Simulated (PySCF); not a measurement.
Structure problem from calculated spectra and properties.

Elements present: C, F and H. Monoisotopic mass: 158.0155 u.

- Triplet: lowest triplet excitation (Tamm–Dancoff): 2.98 eV [TDA PBE0/def2-SVPD]
- Rotational structure: rotational constants A, B, C: 2.559, 0.675, 0.589 GHz [GFN2-xTB]
- Dipole: 2.56 D [PBE0/def2-SVPD]
- Polarisability: 70.6 au [PBE0/def2-SVPD]
- NMR, other nuclei: isotropic shieldings of nuclei other than C and H, by class: 253 (3 F), 284 (1 F), 302 (1 F) ppm [GIAO PBE0/pcSseg-1]
- 13C NMR: chemical shifts (computed TMS as zero) by class: 163.0 (1 C), 155.8 (1 C), 129.7 (1 C), 114.9 (1 C), 108.7 (1 C) ppm [GIAO PBE0/pcSseg-1]
- UV, first state: lowest singlet excitation: 5.55 eV (223 nm, f = 0.662) [TDDFT PBE0/def2-SVPD]
- 1H NMR: chemical shifts (computed TMS as zero) by class: 7.08 (1 H), 6.95 (1 H), 6.24 (1 H) ppm [GIAO PBE0/pcSseg-1]

Gas-phase values; electronic properties from PySCF, density fitting. Levels stand in brackets. NMR shifts are as computed; neighbouring signals can stand in another order in a measured spectrum. The structure is a single GFN2-xTB conformer in the gas phase; no vibrational or solvent corrections. Each NMR value is the plain mean over a class of atoms that symmetry, rotation or inversion makes alike.

Q: Which formula fits the mass and the elements?

A: C5H3F5 (calculated 158.0155). No other formula that holds each of these elements comes within 0.0003 u with a fitting electron parity and a possible valence count.

Q: Give a SMILES that accounts for the data.

A: Numbering: `[F:1]/[CH:2]=[CH:3]\[CH:4]=[C:5](\[F:6])[C:7]([F:8])([F:9])[F:10]`. Its formula, C5H3F5, gives 2 degrees of unsaturation: 0 rings and 2 π bonds in the structure found. 5 carbons fall into 5 classes; from least to most shielded: vinylic C–F carbon [C2] (163.0 ppm), vinylic C–F carbon [C5] (155.8 ppm), CF3 carbon [C7] (129.7 ppm), alkene CH carbon [C4] (114.9 ppm), alkene CH carbon [C3] (108.7 ppm). Hydrogen classes from least to most shielded: 1 H on an alkene CH carbon, C4 (7.08 ppm), 1 H on a vinylic C–F carbon, C2 (6.95 ppm), 1 H on an alkene CH carbon, C3 (6.24 ppm). The other shieldings belong to: 253 ppm, fluorine of a CF3 group [F8/F9/F10]; 284 ppm, vinyl fluorine [F1]; 302 ppm, vinyl fluorine [F6]. S1 is mainly HOMO→LUMO (weight 0.96); the largest Löwdin shares of the orbital it empties are 0.22 on a vinylic C–F carbon, 0.20 on a vinylic C–F carbon, 0.19 on an alkene CH carbon and 0.14 on an alkene CH carbon, of the orbital it fills 0.23 on a vinylic C–F carbon, 0.22 on a vinylic C–F carbon, 0.17 on an alkene CH carbon and 0.12 on an alkene CH carbon. The optimised geometry has point group Cs and is an asymmetric top. Structure: `F/C=C\C=C(/C(F)(F)F)F`. Computed isomers that give other values at the same levels: `F[C@H](C(F)(F)F)C1(F)C=C1` (13C chemical shifts (computed TMS as zero) by class: 132.3 (1 C), 128.6 (1 C), 126.0 (1 C), 92.8 (1 C), 75.2 (1 C) ppm); `C=C=CC(F)(F)C(F)(F)F` (13C chemical shifts (computed TMS as zero) by class: 224.0 (1 C), 129.5 (1 C), 120.2 (1 C), 91.4 (1 C), 85.4 (1 C) ppm). The assignments are read from this structure; whether some other isomer fits the data as well wasn't checked.

The values belong to the conformer `[F:1]/[CH:2]=[CH:3]\[CH:4]=[C:5](\[F:6])[C:7]([F:8])([F:9])[F:10]`: C2–C3–C4–C5 180°, C4–C5–C7–F8 -120°.

Wall times with 13 atoms in the input: PBE0/pcSseg-1 NMR shielding (3 runs), 27 to 34 s each; TDDFT PBE0/def2-SVPD, 54 s. They ran on one thread of Arm Neoverse V2 (where recorded). This isn't a like-for-like benchmark. Some hosts were shared, so the times are rough.
